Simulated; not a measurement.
The numbers below are computed, except where a source is named.
All-electron atom: Rn33+ in [Kr] 4d10 4f7. Code: a radial shooting solver on a logarithmic mesh with Libxc functionals. Model: scalar-relativistic Kohn-Sham, SCAN, spin-polarised, spherical densities, finite nucleus; open shells are filled with parallel spins first (spin-orbit coupling, left out, can overturn this in heavy ions); meta-GGA in the generalised Kohn-Sham scheme; Fermi nuclear charge, rms radius 5.6915 fm.

Unscreened Slater integrals over Kohn-Sham orbitals (eV). They are taken over the spin-up orbitals.

F0(4f,4f): 69.607
F2(4f,4f): 36.796
F4(4f,4f): 23.992
F6(4f,4f): 17.547
F0(4f,4d): 67.138
F2(4f,4d): 33.622
F4(4f,4d): 21.877
G1(4f,4d): 35.599
G3(4f,4d): 24.212
G5(4f,4d): 17.686
F0(4f,4p): 67.739
F2(4f,4p): 34.418
G2(4f,4p): 28.147
G4(4f,4p): 20.430
F0(4f,4s): 69.731
G3(4f,4s): 25.198
F0(4d,4d): 65.928
F2(4d,4d): 33.705
F4(4d,4d): 22.877
F0(4d,4p): 66.409
F2(4d,4p): 34.170
G1(4d,4p): 42.820
G3(4d,4p): 27.288
F0(4d,4s): 68.114
G2(4d,4s): 34.104
F0(4p,4p): 67.051
F2(4p,4p): 35.053
F0(4p,4s): 68.771
G1(4p,4s): 46.375
F0(4s,4s): 70.698

Derived for the open shells (J is the average intra-shell exchange parameter used in DFT+U). 4f: F4/F2 = 0.652, F6/F2 = 0.477, J = (286 F2 + 195 F4 + 250 F6)/6435 = 3.044 eV.

The run behind this took 0.21 s of wall time on one thread (processor not recorded).
